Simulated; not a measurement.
Born–Oppenheimer molecular dynamics of BrFGeH$_{4}$ (7 atoms, charge 0, multiplicity 1). It starts at the highest image of a converged band. Of that band: Neighbouring images differ by up to 1.3 eV, so the band resolves the path poorly. A vibrational analysis at the climbing image gives one clearly imaginary mode, 1059i cm⁻¹: a first-order saddle point.

Level of theory: RKS PBE0/def2-mTZVP.

| Quantity | Value |
| --- | --- |
| ensemble | NVE (velocity Verlet) |
| time step | 0.5 fs |
| steps asked | 200 |
| starting velocities drawn for | 300 K |
| seed | 3793 |

First frame:

```xyz
7
Properties=species:S:1:pos:R:3
Ge -0.192 0.095 -0.067
H 0.103 -0.651 1.509
H 1.290 0.502 -0.091
F -0.874 1.539 -0.756
H -0.672 -1.146 -0.805
Br -2.424 0.214 1.596
H -0.813 -0.435 1.767
```

(1) What does the run give?

(2) What happens to the structure?

(3) How do temperature and energy run in time?

Answers

(1) The run went to its last step.

| Quantity | Value |
| --- | --- |
| steps done | 200 |
| time covered | 100 fs |
| mean temperature over the second half | 2296 K |
| spread of the potential energy over the second half | 20.7 meV per atom |
| mean potential energy of the second half above the start | -184.3 meV per atom |

The conserved energy stayed within 0.18 meV per atom of its start (net change -0.094 meV per atom), so the integration is sound. The kinetic energy rose, since the run started high on the potential surface and went downhill. It ends in pieces (BrH + FGeH3), so much of that is their flight and rotation, not heat. A run of 0.1 ps of so small a system gives no equilibrium averages. The orbitals stay closed-shell, which can raise the energy where a bond breaks towards radicals; this wasn't checked here.

(2) Between its relaxed ends the band would form Ge1–Br6, H2–H7 and break Ge1–H2, Br6–H7. These pairs go: Ge1–Br6 2.79 → 4.07 Å, H2–H7 0.98 → 4.59 Å, Ge1–H2 1.77 → 1.54 Å, Br6–H7 1.75 → 1.41 Å. In the last frame they stand as before the step (other bonds may differ from the relaxed reactants and products). It ends as BrH + FGeH3. Pairs count as bonded within 1.25 times the sum of covalent radii (0.12 Å more for H–H). This is one draw of velocities; another would differ in detail.

(3) 
```json
{"time (fs)": "0", "T (K)": "300", "potential energy less start (eV)": "0.000", "conserved less start (meV/atom)": "0.00"}
{"time (fs)": "3", "T (K)": "182", "potential energy less start (eV)": "0.077", "conserved less start (meV/atom)": "0.08"}
{"time (fs)": "6", "T (K)": "130", "potential energy less start (eV)": "0.110", "conserved less start (meV/atom)": "0.06"}
{"time (fs)": "9", "T (K)": "128", "potential energy less start (eV)": "0.112", "conserved less start (meV/atom)": "0.06"}
{"time (fs)": "12", "T (K)": "161", "potential energy less start (eV)": "0.090", "conserved less start (meV/atom)": "0.08"}
{"time (fs)": "15", "T (K)": "302", "potential energy less start (eV)": "-0.001", "conserved less start (meV/atom)": "0.05"}
{"time (fs)": "18", "T (K)": "459", "potential energy less start (eV)": "-0.103", "conserved less start (meV/atom)": "0.01"}
{"time (fs)": "21", "T (K)": "579", "potential energy less start (eV)": "-0.180", "conserved less start (meV/atom)": "0.11"}
{"time (fs)": "24", "T (K)": "949", "potential energy less start (eV)": "-0.420", "conserved less start (meV/atom)": "-0.13"}
{"time (fs)": "27", "T (K)": "896", "potential energy less start (eV)": "-0.384", "conserved less start (meV/atom)": "0.11"}
{"time (fs)": "30", "T (K)": "1231", "potential energy less start (eV)": "-0.601", "conserved less start (meV/atom)": "0.02"}
{"time (fs)": "33", "T (K)": "1579", "potential energy less start (eV)": "-0.827", "conserved less start (meV/atom)": "-0.04"}
{"time (fs)": "36", "T (K)": "1796", "potential energy less start (eV)": "-0.967", "conserved less start (meV/atom)": "0.02"}
{"time (fs)": "39", "T (K)": "2014", "potential energy less start (eV)": "-1.108", "conserved less start (meV/atom)": "-0.06"}
{"time (fs)": "42", "T (K)": "1933", "potential energy less start (eV)": "-1.055", "conserved less start (meV/atom)": "0.09"}
{"time (fs)": "45", "T (K)": "2205", "potential energy less start (eV)": "-1.232", "conserved less start (meV/atom)": "-0.12"}
{"time (fs)": "48", "T (K)": "2051", "potential energy less start (eV)": "-1.131", "conserved less start (meV/atom)": "0.11"}
{"time (fs)": "51", "T (K)": "2022", "potential energy less start (eV)": "-1.113", "conserved less start (meV/atom)": "-0.04"}
{"time (fs)": "54", "T (K)": "1886", "potential energy less start (eV)": "-1.025", "conserved less start (meV/atom)": "0.05"}
{"time (fs)": "57", "T (K)": "1994", "potential energy less start (eV)": "-1.094", "conserved less start (meV/atom)": "0.03"}
{"time (fs)": "60", "T (K)": "2210", "potential energy less start (eV)": "-1.234", "conserved less start (meV/atom)": "-0.01"}
{"time (fs)": "63", "T (K)": "2374", "potential energy less start (eV)": "-1.341", "conserved less start (meV/atom)": "-0.05"}
{"time (fs)": "66", "T (K)": "2294", "potential energy less start (eV)": "-1.289", "conserved less start (meV/atom)": "0.04"}
{"time (fs)": "69", "T (K)": "2228", "potential energy less start (eV)": "-1.246", "conserved less start (meV/atom)": "0.05"}
{"time (fs)": "72", "T (K)": "2360", "potential energy less start (eV)": "-1.332", "conserved less start (meV/atom)": "-0.09"}
{"time (fs)": "75", "T (K)": "2219", "potential energy less start (eV)": "-1.239", "conserved less start (meV/atom)": "0.17"}
{"time (fs)": "78", "T (K)": "2369", "potential energy less start (eV)": "-1.338", "conserved less start (meV/atom)": "-0.15"}
{"time (fs)": "81", "T (K)": "2030", "potential energy less start (eV)": "-1.117", "conserved less start (meV/atom)": "0.14"}
{"time (fs)": "84", "T (K)": "2253", "potential energy less start (eV)": "-1.262", "conserved less start (meV/atom)": "-0.02"}
{"time (fs)": "87", "T (K)": "2415", "potential energy less start (eV)": "-1.367", "conserved less start (meV/atom)": "0.00"}
{"time (fs)": "90", "T (K)": "2515", "potential energy less start (eV)": "-1.431", "conserved less start (meV/atom)": "0.00"}
{"time (fs)": "93", "T (K)": "2604", "potential energy less start (eV)": "-1.489", "conserved less start (meV/atom)": "-0.03"}
{"time (fs)": "96", "T (K)": "2518", "potential energy less start (eV)": "-1.433", "conserved less start (meV/atom)": "0.10"}
{"time (fs)": "99", "T (K)": "2773", "potential energy less start (eV)": "-1.599", "conserved less start (meV/atom)": "-0.12"}
```

Time of the run: 7.7 min on 2 threads of Intel(R) Xeon(R) Platinum 8375C CPU @ 2.90GHz (Ice Lake), with other jobs on the host, peak memory 0.25 GiB.
